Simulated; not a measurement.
Ideal-gas functions of F₂H₄OSiSn (`[F][SnH]([F])[O][SiH3]`) at 298.15 K and 1 bar, from a frequency run at PBE0-D4/def2-TZVP.

Molar mass 204.82 g/mol, point group Cs (symmetry number 1), electronic degeneracy 1, moments of inertia 137.795, 386.368, 424.468 u Å². Harmonic wavenumbers (cm⁻¹, unscaled): 20, 42, 77, 172, 174, 207, 482, 527, 533, 645, 649, 718, 735, 951, 958, 977, 1009, 2040, 2224, 2234, 2235.

Use S(trans) = R[1.5 ln M + 2.5 ln T − 1.1517]; rotational temperatures θ = 24.2544 K / I; S(rot) = R[ln(√π/σ · √(T³/θAθBθC)) + 1.5]; for each mode x = 1.438777 ν̃/T, S = R[x/(eˣ − 1) − ln(1 − e⁻ˣ)] and H = RT x/(eˣ − 1); 1 cm⁻¹ = 0.0119627 kJ/mol; R = 8.31446 J/(mol·K).

By hand: the entropy, in J/(mol·K).

Translation 175.2. Rotation: θ = 0.176, 0.0628, 0.0571 K, giving 118.9. Vibration, mode by mode: 27.76, 21.60, 16.59, 10.10, 10.01, 8.66, 2.95, 2.49, 2.43, 1.58, 1.56, 1.19, 1.12, 0.48, 0.46, 0.43, 0.38, 0.00, 0.00, 0.00, 0.00, in all 109.8. Electronic 0.0. Sum 403.9 J/(mol·K).

By hand: H − E and G − E in kJ/mol, counted from the electronic energy.

Zero-point energy ½ × 17609 × 0.0119627 = 105.3; thermal vibration 14.6; translation, rotation and pV give 4 RT = 9.9. H − E = 129.8 kJ/mol, and G − E = 129.8 − 298.15 × 403.9/1000 = 9.4 kJ/mol.

Vibration gives 27 % of the entropy, 66.0 J/(mol·K) of it from the modes under 150 cm⁻¹: soft modes count most, and the harmonic formula is weakest for them. The sum counts one conformer and one mirror image; others add a mixing term.

Wall times of runs on this molecule (9 atoms): PBE0-D4/def2-TZVP relaxation, 48 s; PBE0-D4/def2-TZVP vibrational analysis, 71 s. They ran on 4 threads (processor not recorded). The program was a development build.
